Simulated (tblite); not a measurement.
Record of a relaxation.

Species: C₆H₁₂N₂Si.
SMILES with atom numbers: `[CH2:1]=[N:2][SiH2:3][C@H:4]([CH3:5])[CH2:6][CH2:7][C:8]#[N:9]` (hydrogens: H10, H11 on C1; H12, H13 on Si3; H14 on C4; H15, H16, H17 on C5; H18, H19 on C6; H20, H21 on C7)

Computed with GFN2-xTB (tblite), gas phase: L-BFGS steps from a force-field or distance-geometry start until the largest atomic force falls under 0.01 eV/Å. 7 of its 94 geometries are shown.

Step 0: E = -720.3804 eV, largest atomic force 1.890 eV/Å
```
atom  x, y, z in Å  |  force x, y, z in eV/Å
C1     -2.903    1.656   -0.443    0.655   0.328  -0.014
N2     -1.704    1.245   -0.338   -1.883   0.165  -0.026
Si3    -1.495   -0.475   -0.079    0.004  -0.213   0.188
C4      0.356   -0.799   -0.307    0.450  -0.493   0.426
C5      0.643   -2.318   -0.402   -0.100   0.353  -0.284
C6      1.268   -0.205    0.794    0.212  -0.168   0.057
C7      1.344    1.332    0.795    0.590   0.111   0.838
C8      2.422    1.806    1.693    0.182   0.042   0.059
N9      3.268    2.164    2.393   -1.181  -0.510  -0.964
H10    -3.819    1.021   -0.392    0.644   0.377  -0.039
H11    -3.097    2.734   -0.601    0.174  -0.576   0.089
H12    -1.962   -0.815    1.286    0.110   0.005  -0.285
H13    -2.311   -1.182   -1.095    0.197  -0.009   0.243
H14     0.643   -0.360   -1.264    0.181   0.068  -0.073
H15     0.395   -2.833    0.523   -0.045   0.102   0.001
H16     1.700   -2.494   -0.614   -0.101   0.038   0.048
H17     0.065   -2.773   -1.214    0.084   0.149   0.235
H18     2.290   -0.597    0.646   -0.225   0.101  -0.054
H19     0.960   -0.554    1.796   -0.071   0.097  -0.381
H20     0.404    1.761    1.148   -0.011  -0.004  -0.025
H21     1.525    1.704   -0.212    0.131   0.037  -0.039
```

Step 16: E = -720.5784 eV, largest atomic force 0.092 eV/Å
```
atom  x, y, z in Å  |  force x, y, z in eV/Å
C1     -2.944    1.722   -0.441    0.016  -0.024   0.000
N2     -1.822    1.195   -0.276   -0.010   0.049  -0.021
Si3    -1.463   -0.494   -0.053   -0.027   0.021  -0.006
C4      0.403   -0.781   -0.315    0.008  -0.049  -0.008
C5      0.643   -2.286   -0.408    0.014  -0.063   0.005
C6      1.292   -0.219    0.793    0.011  -0.001   0.002
C7      1.318    1.312    0.793   -0.020   0.022  -0.028
C8      2.355    1.792    1.668   -0.018  -0.020   0.009
N9      3.211    2.124    2.350   -0.044   0.034   0.011
H10    -3.891    1.175   -0.448    0.015   0.033  -0.044
H11    -3.022    2.797   -0.592    0.070  -0.032   0.051
H12    -1.876   -0.880    1.298    0.059  -0.002   0.057
H13    -2.199   -1.317   -1.015   -0.037  -0.045  -0.031
H14     0.734   -0.337   -1.260   -0.063   0.020  -0.012
H15     0.376   -2.768    0.529   -0.029  -0.028   0.010
H16     1.691   -2.505   -0.607    0.020   0.017  -0.021
H17     0.048   -2.731   -1.202   -0.005  -0.003  -0.011
H18     2.313   -0.586    0.655    0.030  -0.006  -0.027
H19     0.950   -0.583    1.764   -0.012   0.017   0.034
H20     0.348    1.711    1.094   -0.008   0.035   0.055
H21     1.528    1.676   -0.216    0.030   0.025  -0.027
```

Step 31: E = -720.6137 eV, largest atomic force 0.128 eV/Å
```
atom  x, y, z in Å  |  force x, y, z in eV/Å
C1     -2.861    1.763   -0.441    0.024   0.000   0.012
N2     -1.827    1.117   -0.177    0.076   0.008   0.073
Si3    -1.484   -0.569   -0.004    0.006  -0.030   0.015
C4      0.384   -0.811   -0.337   -0.063  -0.058  -0.027
C5      0.651   -2.317   -0.432    0.003   0.058  -0.004
C6      1.278   -0.208    0.752   -0.039  -0.092  -0.067
C7      1.282    1.326    0.767   -0.031  -0.053  -0.042
C8      2.272    1.828    1.682   -0.066  -0.016   0.041
N9      3.056    2.213    2.420    0.007  -0.010  -0.028
H10    -3.836    1.328   -0.679    0.045  -0.004  -0.048
H11    -2.811    2.849   -0.433   -0.055   0.027  -0.012
H12    -1.740   -0.869    1.413   -0.023   0.013  -0.091
H13    -2.269   -1.456   -0.880    0.043   0.047   0.089
H14     0.686   -0.374   -1.296   -0.089   0.037   0.049
H15     0.378   -2.824    0.494   -0.002   0.071  -0.068
H16     1.707   -2.515   -0.622   -0.063   0.007  -0.023
H17     0.066   -2.748   -1.245    0.087  -0.024   0.078
H18     2.299   -0.564    0.578    0.035   0.051   0.112
H19     0.949   -0.577    1.728    0.109   0.009  -0.012
H20     0.302    1.710    1.056   -0.050  -0.029   0.023
H21     1.507    1.714   -0.229    0.046  -0.014  -0.069
```

Step 46: E = -720.6548 eV, largest atomic force 0.109 eV/Å
```
atom  x, y, z in Å  |  force x, y, z in eV/Å
C1     -2.719    1.803   -0.442   -0.011   0.024   0.015
N2     -1.804    1.090    0.012    0.016  -0.030   0.104
Si3    -1.500   -0.605    0.115    0.012  -0.010  -0.012
C4      0.343   -0.838   -0.339    0.029   0.045   0.011
C5      0.663   -2.324   -0.464   -0.026   0.003  -0.005
C6      1.277   -0.221    0.704    0.011   0.027   0.023
C7      1.217    1.312    0.718    0.010  -0.024   0.003
C8      2.128    1.851    1.692    0.015  -0.010  -0.052
N9      2.869    2.262    2.461   -0.040  -0.010  -0.008
H10    -3.583    1.432   -0.992   -0.069  -0.037  -0.073
H11    -2.682    2.879   -0.285    0.021   0.023  -0.030
H12    -1.697   -0.865    1.543   -0.011  -0.007  -0.008
H13    -2.327   -1.504   -0.698   -0.015   0.000  -0.020
H14     0.561   -0.360   -1.300   -0.005  -0.025  -0.046
H15     0.410   -2.845    0.456    0.015  -0.017   0.026
H16     1.725   -2.479   -0.657   -0.011   0.004  -0.020
H17     0.103   -2.780   -1.275   -0.042  -0.009  -0.031
H18     2.307   -0.531    0.489   -0.023   0.022   0.039
H19     1.013   -0.605    1.692    0.073   0.018   0.020
H20     0.203    1.643    0.953    0.041   0.008   0.009
H21     1.485    1.703   -0.270    0.010   0.005   0.055
```

Step 62: E = -720.6676 eV, largest atomic force 0.042 eV/Å
```
atom  x, y, z in Å  |  force x, y, z in eV/Å
C1     -2.695    1.786   -0.457    0.013  -0.004   0.004
N2     -1.842    1.086    0.125   -0.004  -0.004  -0.014
Si3    -1.509   -0.609    0.171    0.000  -0.005  -0.013
C4      0.331   -0.834   -0.314    0.002   0.023   0.015
C5      0.641   -2.323   -0.467   -0.011   0.019  -0.015
C6      1.298   -0.216    0.699    0.002   0.020   0.007
C7      1.229    1.316    0.712   -0.005   0.006   0.006
C8      2.124    1.864    1.694   -0.016  -0.032   0.000
N9      2.838    2.278    2.486    0.016   0.014  -0.003
H10    -3.471    1.403   -1.125    0.012  -0.024  -0.010
H11    -2.693    2.864   -0.309    0.008   0.002   0.018
H12    -1.719   -0.935    1.582    0.011  -0.001  -0.017
H13    -2.333   -1.452   -0.706   -0.001  -0.022   0.005
H14     0.519   -0.354   -1.282   -0.006  -0.026  -0.001
H15     0.441   -2.861    0.458    0.008   0.041   0.007
H16     1.688   -2.477   -0.727    0.006   0.013   0.007
H17     0.035   -2.767   -1.253   -0.038  -0.001  -0.003
H18     2.323   -0.515    0.453   -0.015  -0.022   0.009
H19     1.076   -0.594    1.700    0.013  -0.011  -0.010
H20     0.212    1.640    0.944    0.001   0.012  -0.001
H21     1.501    1.713   -0.271    0.005   0.000   0.010
```

Step 78: E = -720.6703 eV, largest atomic force 0.023 eV/Å
```
atom  x, y, z in Å  |  force x, y, z in eV/Å
C1     -2.679    1.779   -0.465    0.003   0.005   0.001
N2     -1.854    1.072    0.149    0.005  -0.008  -0.002
Si3    -1.514   -0.619    0.178   -0.021  -0.006   0.007
C4      0.324   -0.824   -0.315   -0.007   0.005   0.000
C5      0.629   -2.312   -0.470    0.005  -0.003   0.005
C6      1.296   -0.212    0.695    0.003   0.003   0.003
C7      1.231    1.319    0.716   -0.001   0.001   0.001
C8      2.122    1.865    1.703   -0.003  -0.013  -0.001
N9      2.836    2.286    2.491    0.005  -0.003  -0.001
H10    -3.416    1.400   -1.178   -0.006   0.000  -0.007
H11    -2.689    2.853   -0.296   -0.004   0.009  -0.001
H12    -1.710   -0.956    1.588   -0.001   0.000  -0.005
H13    -2.333   -1.473   -0.695    0.010   0.008   0.010
H14     0.505   -0.344   -1.284    0.002  -0.002  -0.012
H15     0.458   -2.835    0.469    0.005  -0.005   0.011
H16     1.668   -2.468   -0.758    0.006  -0.001  -0.015
H17    -0.006   -2.764   -1.229    0.004   0.001  -0.001
H18     2.317   -0.515    0.441    0.006  -0.004   0.004
H19     1.081   -0.599    1.694   -0.003   0.004   0.004
H20     0.213    1.645    0.944    0.001   0.006  -0.002
H21     1.511    1.720   -0.263   -0.009   0.004   0.001
```

Step 93: E = -720.6709 eV, largest atomic force 0.009 eV/Å
```
atom  x, y, z in Å  |  force x, y, z in eV/Å
C1     -2.681    1.780   -0.470    0.002  -0.005  -0.003
N2     -1.858    1.071    0.145   -0.002   0.003  -0.002
Si3    -1.516   -0.620    0.177   -0.002  -0.002   0.001
C4      0.322   -0.824   -0.316    0.001  -0.001   0.002
C5      0.634   -2.311   -0.469    0.002   0.001   0.000
C6      1.291   -0.209    0.697    0.001  -0.001   0.000
C7      1.228    1.322    0.718   -0.003  -0.001   0.003
C8      2.129    1.857    1.702    0.008  -0.004   0.000
N9      2.854    2.264    2.488   -0.002   0.002  -0.003
H10    -3.415    1.402   -1.187    0.000   0.004   0.001
H11    -2.693    2.854   -0.298    0.002  -0.004  -0.002
H12    -1.714   -0.954    1.587   -0.001   0.001   0.002
H13    -2.331   -1.478   -0.694   -0.005   0.002  -0.003
H14     0.502   -0.346   -1.286   -0.001   0.004   0.006
H15     0.488   -2.830    0.476    0.001   0.006  -0.002
H16     1.667   -2.460   -0.781   -0.003  -0.002  -0.002
H17    -0.014   -2.771   -1.212    0.006   0.000   0.002
H18     2.313   -0.514    0.449    0.001  -0.001  -0.002
H19     1.070   -0.593    1.695    0.003  -0.001  -0.002
H20     0.213    1.651    0.954   -0.004   0.003  -0.002
H21     1.503    1.726   -0.261   -0.003  -0.003   0.003
```

Q: Summarise the path.

A: The energy falls by 6.70 kcal/mol from step 0 to step 93; nine tenths of that is first reached at step 40. It falls at every step. The largest force goes from 1.890 to 0.009 eV/Å. Among the bonds C7–C8 changes most, from 1.481 to 1.437 Å; the atoms move by 0.353 Å rms after alignment.

Q: Follow the three bonds and two angles with the largest change from start to end.

A: 
```csv
step,E above end (kcal/mol),largest force (eV/Å),C7–C8 (Å),N2–Si3 (Å),C1=N2 (Å),C1–N2–Si3 (°),N2–Si3–H13 (°)
0,6.70,1.890,1.481,1.752,1.272,116.2,107.5
4,4.02,0.456,1.449,1.752,1.251,119.3,106.6
8,3.07,0.228,1.434,1.744,1.251,123.4,107.3
12,2.39,0.189,1.438,1.745,1.250,124.8,110.2
16,2.13,0.092,1.438,1.741,1.250,127.6,110.9
20,1.97,0.095,1.439,1.742,1.249,128.6,111.7
24,1.82,0.086,1.436,1.737,1.249,129.9,112.5
28,1.59,0.142,1.442,1.735,1.249,131.8,113.0
32,1.22,0.128,1.437,1.728,1.247,134.1,115.7
36,0.94,0.403,1.443,1.726,1.251,134.6,117.9
40,0.66,0.116,1.436,1.727,1.248,134.9,118.1
44,0.44,0.105,1.438,1.726,1.246,135.5,118.5
49,0.31,0.092,1.435,1.725,1.247,135.6,118.0
53,0.22,0.054,1.436,1.725,1.247,134.9,117.4
57,0.14,0.058,1.437,1.727,1.248,134.4,116.8
61,0.08,0.047,1.437,1.728,1.248,134.1,116.1
65,0.05,0.048,1.438,1.727,1.248,134.0,116.1
69,0.03,0.046,1.437,1.727,1.248,133.9,116.3
73,0.02,0.028,1.437,1.726,1.248,133.8,116.6
77,0.01,0.021,1.437,1.726,1.248,133.9,116.7
81,0.01,0.014,1.437,1.726,1.248,133.9,116.7
85,0.01,0.012,1.438,1.726,1.248,134.2,116.9
89,0.00,0.010,1.437,1.726,1.248,133.9,116.9
93,0.00,0.009,1.437,1.726,1.248,134.1,116.9
```

What follows is the cost of the whole relaxation. On one thread of an Arm Neoverse V2, no GPU (shared host), this took 0.68 s.
